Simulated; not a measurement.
All-electron atom: Bi67+ in [Ne] 3s1.5 3p4 4f0.5 (fractional occupations, a model configuration). Calculated with a radial shooting solver on a logarithmic mesh with Libxc functionals: scalar-relativistic Kohn-Sham, exchange-only PBE, spin-polarised, spherical densities, finite nucleus; open shells are filled with parallel spins first (spin-orbit coupling, left out, can overturn this in heavy ions); Fermi nuclear charge, rms radius 5.5211 fm.

Local quantities along the radius. ELF = 1/(1 + alpha^2) is the electron localisation function; alpha = (tau - tau_W)/tau_unif compares the Pauli kinetic energy density with that of the uniform gas (summed over spins); 4 pi r^2 rho is in e/bohr; s = |grad rho|/(2 (3 pi^2)^(1/3) rho^(4/3)) is the reduced gradient; r v_xc is r times the local exchange-correlation potential of spin up (hartree bohr). tau is taken from the large components.

r (bohr)     ELF    alpha  4 pi r^2 rho       s    r v_xc
0.0007654  1.000  0.01959         8.828   1.053   -0.1359
0.0008561  1.000  0.02009         10.40  0.9903   -0.1412
0.0009576  1.000  0.02068         12.22  0.9339   -0.1473
0.00108    1.000  0.02142         14.50  0.8799   -0.1548
0.001208   1.000  0.02225         16.97  0.8351   -0.1627
0.001351   0.999  0.02323         19.81  0.7952   -0.1717
0.001511   0.999  0.02438         23.05  0.7601   -0.1818
0.001703   0.999  0.02585         27.02  0.7272   -0.1938
0.001905   0.999  0.02749         31.22  0.7007   -0.2061
0.002131   0.999  0.02944         35.92  0.6781   -0.2196
0.002403   0.999  0.03197         41.54  0.6580   -0.2353
0.002688   0.999  0.03485         47.33  0.6428   -0.2510
0.003006   0.999  0.03834         53.61  0.6310   -0.2679
0.003389   0.998  0.04297         60.84  0.6221   -0.2870
0.003791   0.998  0.04838         67.97  0.6170   -0.3058
0.00424    0.997  0.05516         75.33  0.6152   -0.3254
0.004743   0.996  0.06377         82.77  0.6167   -0.3456
0.005348   0.994  0.07574         90.57  0.6218   -0.3676
0.005981   0.992  0.09045         97.41  0.6300   -0.3882
0.00669    0.988   0.1099         103.5  0.6415   -0.4086
0.007543   0.981   0.1383         109.0  0.6573   -0.4298
0.008437   0.970   0.1749         112.7  0.6749   -0.4485
0.009437   0.952   0.2253         114.8  0.6946   -0.4657
0.01064    0.917   0.3016         115.2  0.7163   -0.4822
0.0119     0.861   0.4017         113.9  0.7344   -0.4955
0.01331    0.775   0.5390         111.2  0.7461   -0.5068
0.01489    0.659   0.7198         107.6  0.7450   -0.5163
0.01679    0.522   0.9565         103.5  0.7209   -0.5252
0.01878    0.415    1.186         100.5  0.6697   -0.5332
0.021      0.350    1.362         99.25  0.5906   -0.5439
0.02368    0.333    1.415         100.8  0.4878   -0.5650
0.02649    0.367    1.313         105.3  0.3976   -0.5996
0.02963    0.446    1.115         112.6  0.3342   -0.6479
0.0334     0.563   0.8807         122.4  0.3066   -0.7073
0.03736    0.672   0.6980         131.6  0.3167   -0.7614
0.04179    0.756   0.5674         138.3  0.3545   -0.8079
0.04674    0.808   0.4873         140.4  0.4139   -0.8418
0.0527     0.830   0.4534         135.4  0.4978   -0.8593
0.05895    0.815   0.4762         123.8  0.5934   -0.8545
0.06593    0.749   0.5794         106.7  0.7014   -0.8294
0.07434    0.578   0.8541         85.87  0.8120   -0.7872
0.08315    0.353    1.353         67.98  0.8619   -0.7440
0.093      0.205    1.970         54.96  0.7876   -0.6970
0.1049     0.182    2.122         48.02  0.5699   -0.7055
0.1173     0.283    1.592         47.07  0.3934   -0.8137
0.1312     0.498    1.005         48.40  0.3587   -0.9207
0.1467     0.691   0.6684         48.50  0.4440   -0.9808
0.1654     0.774   0.5396         44.55  0.6151   -0.9882
0.1851     0.758   0.5644         36.88  0.8326   -0.9446
0.207      0.651   0.7315         27.14   1.116   -0.8598
0.2334     0.418    1.181         17.09   1.521   -0.7467
0.261      0.182    2.121         9.866   2.018   -0.6534
0.292      0.058    4.046         5.184   2.645   -0.5882
0.3292     0.016    7.809         2.423   3.464   -0.5349
0.3682     0.006    13.23         1.143   4.454   -0.4872
0.4118     0.002    21.27        0.5136   5.969   -0.4405
0.4606     0.001    35.12        0.2108   8.604   -0.3832
0.5194     0.000    66.91       0.06890   13.91   -0.2991
0.5809     0.000    141.1       0.01976   23.60   -0.2127
0.6498     0.000    351.4      0.004458   43.41   -0.1364
0.7326     0.000     1149     0.0006659   92.02  -0.07568

On this mesh the ELF has minima near r = 0.024, 0.10 bohr, which separate the shells, and maxima near 0.053 (0.83), 0.17 (0.77).

Time and hardware: the calculation behind this took 0.19 s (wall time) on one thread (processor not recorded).
